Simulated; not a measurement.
The radon ion Rn2+ inside a hard spherical wall (all orbitals vanish at R), configuration held at [Hg] 6p4 and not refilled when levels cross. All-electron calculation, scalar-relativistic Kohn-Sham, LDA (Slater exchange, Perdew-Wang correlation), spin-unpolarised, spherical densities, point nucleus. Program: a radial shooting solver on a logarithmic mesh with Libxc functionals. Eigenvalues in eV, with the zero of energy where the potential of the charges vanishes at infinity; a dash marks a level that is unbound or too diffuse for the functional's potential to be trusted. A positive occupied level is held by the wall or, in an anion where self-interaction has pushed it up, behind a barrier. The pressure on the wall is -dE/dV.

| R (bohr) | E (hartree) | kinetic (hartree) | e(5p) | e(5d) | e(6s) | e(6p) | e(7s, empty) | e(6d, empty) | pressure (GPa) |
|---|---|---|---|---|---|---|---|---|---|
| free | -23543.1680 | 27013.319 | -147.80 | -66.214 | -40.876 | -25.209 | -11.730 | -10.792 | 0 |
| 20 | -23543.1680 | 27013.319 | -147.80 | -66.214 | -40.876 | -25.209 | -11.730 | -10.792 | < 0.0001 |
| 5 | -23543.1399 | 27013.587 | -147.16 | -65.595 | -40.371 | -24.619 | -6.306 | -8.345 | 5.47 |
| 4 | -23542.9505 | 27014.896 | -144.87 | -63.411 | -38.512 | -22.130 | 5.781 | -2.548 | 64.2 |
| 3.5 | -23542.5701 | 27017.082 | -141.93 | -60.652 | -35.860 | -18.351 | 20.549 | 4.743 | 232 |
| 3 | -23541.4935 | 27022.507 | -136.32 | -55.432 | -29.840 | -9.719 | 49.635 | 19.551 | 913 |
| 2.5 | -23538.1974 | 27037.395 | -125.05 | -44.791 | -14.401 | 11.706 | 111.15 | 52.133 | 4220 |
| 2 | -23526.5562 | 27084.733 | -99.939 | -19.056 | 32.359 | 72.568 | 257.20 | 132.83 | 25000 |
| 1.5 | -23475.6636 | 27263.967 | -31.484 | 60.797 | 204.75 | 276.87 | 670.66 | 369.30 | 215000 |

Timing: 9 timed runs behind this needed 0.12 to 0.14 s of wall time each (median 0.12 s), on one thread (processor not recorded).
